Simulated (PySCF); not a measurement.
O$_{2}$S, triplet, geometry from GFN2-xTB (a higher spin typed on purpose: for a closed-shell molecule this is an excited state).

Input for PySCF:
```python
from pyscf import gto, scf, dft, solvent

mol = gto.Mole()
mol.atom = '''
    O    -1.271535    0.423255   -0.005644
    S    -0.014197   -0.373744    0.018905
    O     1.299930    0.324234   -0.032166
'''
mol.basis = 'aug-cc-pvdz'
mol.charge = 0
mol.spin = 2
mol.verbose = 4
mol.build()

mf = dft.UKS(mol)
mf.xc = 'm062x'
mf = mf.PCM()
mf.with_solvent.method = 'IEF-PCM'
mf.with_solvent.eps = 1.8819
mf.with_solvent.r_probe = 0.5
mf.kernel()
mf.analyze()
```

### Question
What does this run give for the HOMO energy, number of basis functions, nuclear repulsion energy, dipole moment, <S^2>, total energy?

### Answer

The HOMO energy is -8.08 eV and the number of basis functions is 73. The nuclear repulsion energy is 104.1485 Eh, the dipole moment is 1.50 D and the <S^2> is 2.020. The total energy is -548.4349 Eh.

These values belong to the state on which the SCF converged, which isn't shown to be the lowest.
